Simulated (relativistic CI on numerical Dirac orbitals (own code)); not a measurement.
**Level scheme of Ds6+**

Computed by Dirac-Coulomb-Breit CI, KLI orbitals optimised for each configuration, a model potential for QED, unscaled Slater integrals (own radial code, finite nucleus).

Configuration list (outside the closed core [Xe] 4f14 5d10 5f14 6s2): 6p⁶6d⁴, 6p⁶6d³7s, 6p⁶6d³6f, 6p⁶6d³7p, 6p⁶6d²7s7p, 6p⁵6d⁵, 6p⁶6d³6g, 6p⁶6d³7d, 6p⁶6d³8s, 6p⁶6d³8p, 6p⁶6d²6f7s, 6p⁶6d³7f, 6p⁶6d³5g, 6p⁶6d²7s², 6p⁶6d6f7s², 6p⁶6d7s²7p, 6p⁶6d6g7s², 6p⁶6d7s²7d, 6p⁶6d²7p², 6p⁶6d7s7p², 6p⁶6d6f7p², 6p⁶6d7p³, 6p⁶6d6g7p², 6p⁶6d7p²7d. Double excitations out of closed p, d and f shells are left out; levels of such configurations are missing from the list, as are those of other unlisted configurations, and high levels can miss mixing partners.

The lowest level is 6p⁶6d⁴ ³P0, with 53 % of that term; Hund's rules for 6p⁶6d⁴ give ⁵D with J = 0, of which the calculation keeps J, while another term leads.

```csv
No.,Configuration,Term,J,E (eV),%,Next component (%),Lifetime (s),jj configuration (%)
1,6p⁶6d⁴,³P,0,0.0000,53,37 ⁵D,,6d3/2^4 (93)
2,6p⁶6d⁴,⁵D,1,2.1362,67,32 ³P,6.63e-03,6d3/2^3 6d5/2 (95)
3,6p⁶6d⁴,⁵D,2,3.3439,67,10 ³F,3.42e-02,6d3/2^3 6d5/2 (67)
4,6p⁶6d⁴,³F,4,3.7519,32,19 ⁵D,,6d3/2^3 6d5/2 (91)
5,6p⁶6d⁴,⁵D,3,3.9153,48,23 ³F,3.94e-01,6d3/2^3 6d5/2 (69)
6,6p⁶6d⁴,⁵D,0,5.4043,60,23 ³P,1.52e-03,6d3/2^2 6d5/2^2 (89)
7,6p⁶6d⁴,³F,2,5.8074,36,24 ¹D,2.82e-03,6d3/2^2 6d5/2^2 (73)
8,6p⁶6d⁴,³H,4,5.8444,43,41 ⁵D,6.05e-03,6d3/2^2 6d5/2^2 (88)
9,6p⁶6d⁴,³G,3,6.1037,49,34 ⁵D,4.75e-03,6d3/2^2 6d5/2^2 (71)
10,6p⁶6d⁴,³P,1,6.4312,49,22 ³D,4.03e-03,6d3/2^2 6d5/2^2 (77)
11,6p⁶6d⁴,³H,5,6.6959,70,29 ³G,9.30e-03,6d3/2^2 6d5/2^2 (99)
12,6p⁶6d⁴,³H,6,7.1367,58,42 ¹I,1.94e+00,6d3/2^2 6d5/2^2 (96)
13,6p⁶6d⁴,³D,2,7.2202,38,34 ³P,1.26e-02,6d3/2^2 6d5/2^2 (77)
14,6p⁶6d⁴,³F,3,7.5160,43,32 ³D,5.92e-03,6d3/2^2 6d5/2^2 (82)
15,6p⁶6d⁴,³G,4,7.5292,61,31 ¹G,1.86e-02,6d3/2^2 6d5/2^2 (92)
16,6p⁶6d⁴,³F,2,8.4299,41,23 ³P,2.27e-03,6d3/2^2 6d5/2^2 (66)
17,6p⁶6d³7s,⁵F,1,8.6262,69,21 ³D,5.05e-03,6d3/2^3 7s (70)
18,6p⁶6d⁴,³F,4,8.7425,41,30 ⁵D,2.47e-03,6d3/2 6d5/2^3 (57)
19,6p⁶6d⁴,³F,3,9.3000,41,22 ³G,1.52e-03,6d3/2 6d5/2^3 (87)
20,6p⁶6d³7s,⁵F,2,9.3478,45,16 6p⁶6d⁴ ³P,3.11e-03,6d3/2^3 7s (49)
21,6p⁶6d⁴,³G,5,9.9251,66,28 ³H,3.60e-03,6d3/2 6d5/2^3 (93)
22,6p⁶6d⁴,³D,1,9.9337,70,13 ³P,1.28e-03,6d3/2 6d5/2^3 (76)
23,6p⁶6d⁴,³F,4,9.9732,41,38 ¹G,3.17e-03,6d3/2^2 6d5/2^2 (64)
24,6p⁶6d⁴,³P,2,10.2308,39,23 ³D,5.26e-03,6d3/2^2 6d5/2^2 (49)
25,6p⁶6d⁴,¹I,6,10.3008,58,41 ³H,3.46e-03,6d3/2 6d5/2^3 (96)
26,6p⁶6d⁴,¹S,0,10.4857,49,40 ³P,1.67e-03,6d3/2 6d5/2^3 (62)
27,6p⁶6d⁴,³F,2,10.7691,51,25 ³P,1.66e-03,6d3/2 6d5/2^3 (47)
28,6p⁶6d³7s,⁵F,3,10.8557,38,27 6p⁶6d⁴ ¹F,2.34e-03,6d3/2^2 6d5/2 7s (45)
29,6p⁶6d³7s,⁵F,3,11.2091,48,18 6p⁶6d⁴ ¹F,2.38e-03,6d3/2^2 6d5/2 7s (45)
30,6p⁶6d⁴,³P,1,11.8714,36,32 6p⁶6d³7s ⁵P,2.03e-03,6d3/2^2 6d5/2 7s (56)
31,6p⁶6d³7s,⁵P,2,11.9342,32,19 ³P,1.25e-03,6d3/2^2 6d5/2 7s (58)
32,6p⁶6d³7s,⁵F,4,12.0769,59,20 ³G,2.24e-03,6d3/2^2 6d5/2 7s (64)
33,6p⁶6d⁴,³F,3,12.4437,65,15 ¹F,2.54e-03,6d3/2 6d5/2^3 (83)
34,6p⁶6d⁴,¹G,4,12.5608,52,14 ³F,1.79e-03,6d3/2 6d5/2^3 (58)
35,6p⁶6d⁴,³P,1,12.5982,42,31 6p⁶6d³7s ⁵P,1.17e-03,6d3/2^2 6d5/2 7s (44)
36,6p⁶6d⁴,¹D,2,12.7034,39,23 ³F,1.67e-03,6d3/2 6d5/2^3 (37)
37,6p⁶6d³7s,⁵F,5,12.7830,41,36 ³G,1.84e-03,6d3/2^2 6d5/2 7s (73)
38,6p⁶6d⁴,¹S,0,12.8439,41,41 ³P,4.12e-03,6d3/2^2 6d5/2^2 (48)
39,6p⁶6d³7s,³F,2,13.3592,53,20 ⁵P,7.13e-04,6d3/2^2 6d5/2 7s (73)
40,6p⁶6d⁴,³F,4,13.4929,49,19 ¹G,1.07e-03,6d5/2^4 (74)
41,6p⁶6d³7s,³G,3,13.7456,53,21 ³F,1.26e-03,6d3/2^2 6d5/2 7s (78)
42,6p⁶6d³7s,³H,4,13.8949,46,16 ³G,1.40e-03,6d3/2^2 6d5/2 7s (69)
43,6p⁶6d³7s,¹P,1,14.0777,26,25 ³D,7.56e-04,6d3/2^2 6d5/2 7s (54)
44,6p⁶6d³7s,⁵P,3,14.3035,73,10 ³D,8.99e-04,6d3/2^2 6d5/2 7s (48)
45,6p⁶6d³7s,³P,0,14.3421,78,9 6p⁶6d⁴ ³P,9.49e-04,6d3/2^2 6d5/2 7s (69)
46,6p⁶6d³7s,³H,5,15.1842,46,41 ⁵F,1.09e-03,6d3/2 6d5/2^2 7s (70)
47,6p⁶6d⁴,¹D,2,15.2316,60,11 ³F,1.07e-03,6d5/2^4 (36)
48,6p⁶6d³7s,³G,4,15.5223,29,22 ¹G,7.34e-04,6d3/2 6d5/2^2 7s (48)
49,6p⁶6d³7s,⁵P,2,16.0223,25,21 ³F,6.45e-04,6d3/2 6d5/2^2 7s (55)
50,6p⁶6d³7s,³F,3,16.1047,53,19 ³G,5.31e-04,6d3/2 6d5/2^2 7s (81)
51,6p⁶6d³7s,³P,1,16.2180,51,22 ⁵P,6.48e-04,6d3/2 6d5/2^2 7s (80)
52,6p⁶6d³7s,³F,2,16.5290,39,28 ³D,6.03e-04,6d3/2 6d5/2^2 7s (45)
53,6p⁶6d³7s,³H,6,16.6113,99,1 6p⁶6d⁴ ³H,1.10e-03,6d3/2 6d5/2^2 7s (99)
54,6p⁶6d³7s,³F,4,16.7462,48,32 ³H,6.25e-04,6d3/2 6d5/2^2 7s (96)
55,6p⁶6d³7s,³F,3,17.2733,54,28 ³D,6.37e-04,6d3/2 6d5/2^2 7s (64)
56,6p⁶6d³7s,³P,0,17.3666,58,37 6p⁶6d⁴ ¹S,6.10e-04,6d3/2 6d5/2^2 7s (49)
57,6p⁶6d³7s,³D,3,17.5266,59,33 ³F,6.38e-04,6d3/2 6d5/2^2 7s (88)
58,6p⁶6d³7s,³P,1,17.5644,46,38 ³D,4.82e-04,6d3/2 6d5/2^2 7s (71)
59,6p⁶6d³7s,¹H,5,17.5964,48,36 ³H,7.34e-04,6d3/2 6d5/2^2 7s (84)
60,6p⁶6d³7s,³D,2,17.9023,27,26 ³P,5.11e-04,6d3/2 6d5/2^2 7s (67)
61,6p⁶6d³7s,³F,4,18.0221,75,11 ¹G,6.27e-04,6d3/2 6d5/2^2 7s (89)
62,6p⁶6d³7s,³P,2,18.5786,27,21 ¹D,6.39e-04,6d3/2 6d5/2^2 7s (54)
63,6p⁶6d³7p,⁵G°,2,18.8437,39,36 ³F°,8.23e-10,6d3/2^3 7p1/2 (91)
64,6p⁶6d⁴,¹S,0,18.9517,35,31 6p⁶6d³7s ³P,4.47e-04,6d5/2^4 (48)
65,6p⁶6d³7s,³G,5,18.9885,48,36 ¹H,5.66e-04,6d5/2^3 7s (73)
66,6p⁶6d³7s,¹F,3,19.3056,63,15 ³D,5.31e-04,6d3/2 6d5/2^2 7s (71)
67,6p⁶6d³7s,³P,2,19.4936,48,18 ¹D,4.61e-04,6d3/2 6d5/2^2 7s (52)
68,6p⁶6d³7s,³D,1,19.9452,50,28 ¹P,5.02e-04,6d3/2 6d5/2^2 7s (80)
69,6p⁶6d³7p,³D°,1,19.9979,44,28 ⁵F°,1.95e-10,6d3/2^3 7p1/2 (85)
70,6p⁶6d³7s,³F,4,20.1877,39,34 ¹G,3.90e-04,6d5/2^3 7s (91)
```

Energies count from the lowest computed level; ° marks odd parity; lifetimes are radiative, by E1, M1, E2 decay to levels of this space only; some are left blank where a channel outside the calculation adds to the decay or the decay crosses a small, uncertain gap. Filled j subshells are mostly left out of the jj labels.

The mean weight of the leading LS term, summed over parents, in these 70 levels is 50 %, and that of the leading jj configuration (from the same eigenvectors) 70 %, so jj coupling describes them better and the LS labels are nominal.

At this charge configurations can still be misplaced by up to about 7 % of their energy. Terms inside the open d or f shell come out 10 to 20 % too wide with unscaled integrals. Levels and lines within the n = 5 or 6 shells can be off by up to 10 % or somewhat more, and those that change n by about 2 %, since core polarisation is missing.

LS names give the leading component of a level, which can be under half, so a name can repeat, a term be missing and a line seem to break the LS rules.

The calculation behind this took 7.7 s on one thread of Arm Neoverse N1. The host was shared, so the time is rough.
